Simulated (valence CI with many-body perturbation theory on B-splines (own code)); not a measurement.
Results of a calculation; reference values are marked as such.
**Hyperfine factors and g values of Mt LIX**

Method: relativistic CI+MBPT: five valence electrons over a frozen Dirac-Fock core [Kr] 4d10, a basis of 7 s, 7 p, 7 d, 7 f, 4 g, 2 h functions for each j, with the one-electron correlation potential Σ1, the two-electron term Σ2, the three-electron term Σ3, Breit, model QED; selected CI, second order for the rest, scaled by the run's own slope (own B-spline code, finite nucleus).

No measured spectrum was set against this ion. As an estimate, large intervals hold to a few tenths of a per cent, small ones and those within an open d or f shell to about a per cent. Among the levels kept, up to 450 cm⁻¹ of a level comes from second order outside the variational space, and about a tenth of that is noise between levels of different J, which matters for small intervals. Only levels of the ground parity were solved; by the run's estimate the other parity begins above the list, which can be wrong where configurations are misplaced. The start configuration was taken from a lighter ion of the sequence.

A/g_I is the dipole constant over the nuclear g factor μ/I (μ in nuclear magnetons, uniformly magnetised nucleus), B/Q the quadrupole constant per barn. Both hold the static response of the core; the bare values leave it out. Large factors of s and p1/2 electrons are usually good to 5 to 10 %; those of open d and f shells near neutrality can be off by tens of per cent, and small factors of p3/2, d and f electrons come from cancelling terms and can be off by a factor of two or in sign, in half-filled shells by more. B is blank for J = 1/2, where it vanishes, and for nearly pure S terms. Energies count from the lowest level.

Levels are named by their leading jj configuration (3d3/2^4 stands for four electrons in 3d with j = 3/2), which in mixed levels can hold well under half, so a name can repeat and another be missing. Letters in brackets count levels of one name in rising energy.

| Level | E (cm⁻¹) | g | A/g_I (MHz) | A/g_I bare | B/Q (MHz/b) | B/Q bare |
| --- | --- | --- | --- | --- | --- | --- |
| (4f5/2^5) J=5/2 | 0 | 0.779 | 26500 | 25800 | -28100 | -25400 |
| (4f5/2^4 4f7/2) J=7/2 [a] | 258370 | 0.986 | 18000 | 18300 | -23300 | -21100 |
| (4f5/2^4 4f7/2) J=5/2 [a] | 272000 | 0.908 | 21700 | 21700 | -16800 | -14900 |
| (4f5/2^4 4f7/2) J=3/2 [a] | 280520 | 0.829 | 26000 | 25900 | -8570 | -7450 |
| (4f5/2^4 4f7/2) J=1/2 | 300930 | 0.005 | 59500 | 54800 |  |  |
| (4f5/2^4 4f7/2) J=15/2 | 305340 | 0.985 | 19000 | 19600 | 7000 | 5510 |
| (4f5/2^4 4f7/2) J=9/2 [a] | 317710 | 0.999 | 18100 | 18700 | -8580 | -7960 |
| (4f5/2^4 4f7/2) J=11/2 [a] | 330630 | 0.991 | 18700 | 19300 | 93.0 | -218 |
| (4f5/2^4 4f7/2) J=13/2 | 337070 | 0.982 | 19100 | 19700 | -850 | -1230 |
| (4f5/2^4 4f7/2) J=7/2 [b] | 357530 | 1.038 | 16700 | 17500 | 2230 | 1930 |
| (4f5/2^4 4f7/2) J=9/2 [b] | 383050 | 1.043 | 16900 | 17800 | 19300 | 17100 |
| (4f5/2^4 4f7/2) J=5/2 [b] | 400810 | 1.199 | 10600 | 12400 | 5650 | 4850 |
| (4f5/2^4 4f7/2) J=11/2 [b] | 414900 | 1.067 | 16400 | 17500 | 37900 | 33600 |
| (4f5/2^4 4f7/2) J=3/2 [b] | 422740 | 1.444 | -234 | 2780 | 16500 | 14600 |
| (4f5/2^4 4f7/2) J=7/2 [c] | 529480 | 1.211 | 10500 | 12500 | 42300 | 37500 |
| (4f5/2^3 4f7/2^2) J=9/2 [a] | 548730 | 1.048 | 15000 | 15600 | -18700 | -17000 |
| (4f5/2^3 4f7/2^2) J=5/2 [a] | 561680 | 0.919 | 21600 | 21800 | -18400 | -16400 |
| (4f5/2^3 4f7/2^2) J=15/2 [a] | 569900 | 1.046 | 16600 | 17500 | -3440 | -3650 |
| (4f5/2^3 4f7/2^2) J=7/2 [a] | 571660 | 1.075 | 13700 | 14400 | -760 | -673 |
| (4f5/2^3 4f7/2^2) J=3/2 [a] | 575360 | 0.779 | 26700 | 26000 | 527 | 331 |
| (4f5/2^3 4f7/2^2) J=11/2 [a] | 576750 | 1.046 | 15900 | 16600 | -12300 | -11200 |
| (4f5/2^3 4f7/2^2) J=1/2 | 578240 | 0.167 | 57200 | 54200 |  |  |
| (4f5/2^3 4f7/2^2) J=13/2 [a] | 584320 | 1.042 | 16400 | 17300 | -8500 | -7910 |
| (4f5/2^3 4f7/2^2) J=17/2 [a] | 586980 | 1.015 | 17400 | 18100 | 17100 | 14900 |
| (4f5/2^3 4f7/2^2) J=5/2 [b] | 599890 | 1.170 | 9890 | 11200 | 1200 | 1180 |
| (4f5/2^3 4f7/2^2) J=7/2 [b] | 609570 | 0.972 | 19900 | 20500 | -1990 | -1810 |
| (4f5/2^3 4f7/2^2) J=9/2 [b] | 612860 | 1.077 | 14700 | 15700 | 15300 | 13500 |
| (4f5/2^3 4f7/2^2) J=15/2 [b] | 619770 | 1.002 | 17900 | 18500 | 3480 | 3060 |
| (4f5/2^3 4f7/2^2) J=21/2 | 620890 | 1.022 | 17500 | 18300 | 35800 | 31500 |
| (4f5/2^3 4f7/2^2) J=19/2 | 621650 | 1.021 | 17400 | 18100 | 27000 | 23700 |
| (4f5/2^3 4f7/2^2) J=3/2 [b] | 623020 | 1.601 | -9900 | -6710 | 11100 | 9790 |
| (4f5/2^3 4f7/2^2) J=9/2 [c] | 625530 | 1.034 | 16800 | 17600 | -263 | -302 |
| (4f5/2^3 4f7/2^2) J=17/2 [b] | 628700 | 0.994 | 18600 | 19200 | -278 | -230 |
| (4f5/2^3 4f7/2^2) J=11/2 [b] | 630380 | 0.998 | 18500 | 19200 | -932 | -928 |
| (4f5/2^3 4f7/2^2) J=13/2 [b] | 630860 | 0.998 | 18800 | 19500 | 1030 | 843 |
| (4f5/2^3 4f7/2^2) J=13/2 [c] | 638420 | 1.008 | 17600 | 18200 | 217 | 215 |
| (4f5/2^3 4f7/2^2) J=9/2 [d] | 648270 | 1.037 | 17100 | 18000 | 2430 | 2050 |
| (4f5/2^3 4f7/2^2) J=11/2 [c] | 648830 | 1.127 | 12800 | 14100 | 30200 | 26700 |
| (4f5/2^3 4f7/2^2) J=5/2 [c] | 655270 | 0.850 | 24700 | 24600 | 13500 | 11900 |
| (4f5/2^3 4f7/2^2) J=15/2 [c] | 664810 | 1.058 | 15800 | 16800 | 10100 | 8520 |

The calculation behind this took 6.8 min of wall time on one thread of Intel Xeon at 2.3 GHz. The host was shared with other jobs.
